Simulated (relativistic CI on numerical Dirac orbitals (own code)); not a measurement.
Radial Dirac CI calculation of Tm⁴⁷⁺: levels, rates and radial parameters.

Command:

```sh
python run_levels.py task.json out
```

Input:

```
atom Tm  Z=69  charge=47  electrons=22
nucleus A=169  rms_radius_fm=5.2256
hamiltonian dirac-coulomb  breit=on  qed=on  c_scale=1
orbitals kli  potential=per-configuration
slater_scale 1
correlation none
mixing on
configurations
  [Ar] 3d4
  [Ne] 3s2 3p5 3d5
  [Ne] 3s2 3p4 3d6
  [Ne] 3s 3p6 3d5
  [Ne] 3p6 3d6
  [Ne] 3s 3p5 3d6
  [Ar] 3d3 4s
  [Ar] 3d3 4p
  [Ne] 3s2 3p4 3d5 4s
  [Ar] 3d3 4d
  [Ne] 3s2 3p5 3d4 4s
  [Ar] 3d3 4f
  [Ne] 3s 3p5 3d5 4s
  [Ne] 3s2 3p5 3d4 4p
  [Ne] 3p6 3d5 4s
  [Ar] 3d2 4s2
  [Ne] 3p6 3d5 4p
  [Ne] 3s 3p6 3d4 4p
  [Ar] 3d2 4s 4p
  [Ar] 3d3 5s
end
```

Hardware: one thread of Intel Xeon Platinum 8488C, on a shared host. Rates were computed among at most 500 levels.

Question: How large is the problem, and how long does it take?

Answer: 5725 determinants at the lowest M give 5725 levels; 143 SCF iterations in all; about 7.3 s of CPU and 0.28 GiB at the peak.
